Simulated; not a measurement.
Consider the ligand exchange at a B–C bond: `CC(Br)BS` + `BS` → `BSBS` + `CCBr`.

Calculated with an electronic-structure code (gas phase, PBE0-D4/def2-TZVP geometries, no zero-point term in ΔE). CCSD(T)/CBS adds triple-zeta CCSD(T) − MP2 to the extrapolated MP2 energy (def2 sets, frozen cores). This one scheme is used for every species. DFT in def2-TZVPP. B3LYP here is the variant with VWN-RPA as its local correlation; programs differ in this. For Br outer-core shells are correlated without core-valence functions, which leaves a few kJ/mol of doubt a bond. Scalar relativity is left out up to krypton. One conformer a species, not always the lowest.

```
             level  ΔE (eV)
         r2SCAN-D4    -0.50
               PBE    -0.53
             B3LYP    -0.55
CCSD(T)/def2-TZVPP    -0.47
```

Task: What does CCSD(T)/CBS give? (Estimate.)

Result: The calculation gave: -0.50 eV. The listed levels differ from it by 0.00, -0.03, -0.05, 0.03 eV.

Largest T1 diagnostic among the species: 0.015.

In def2-TZVPP, CCSD(T) changes the Hartree–Fock value by +0.15 eV (the triples alone add +0.02 eV) and MP2 changes it by +0.12 eV. The D4 term adds +0.07 eV with B3LYP and +0.04 eV with PBE0; it sums over pairs of atoms, weighted by their polarisabilities, and B3LYP, whose exchange is more repulsive, gets the larger term.

CCSD(T)/CBS has its own doubt, a few kJ/mol and more with outer-core shells, so smaller differences from it don't rank the levels.

Wall times of runs on species here (5 to 11 atoms): PBE0-D4/def2-TZVPP single point (4 runs), 0.55 to 3.2 s each on 2 to 4 threads; PBE0-D4/def2-TZVP vibrational analysis (3 runs), 8 to 89 s each on 2 threads. They ran on various AMD EPYC and Intel Xeon processors (where recorded). Some hosts were shared, so the times are rough. The program was a development build.
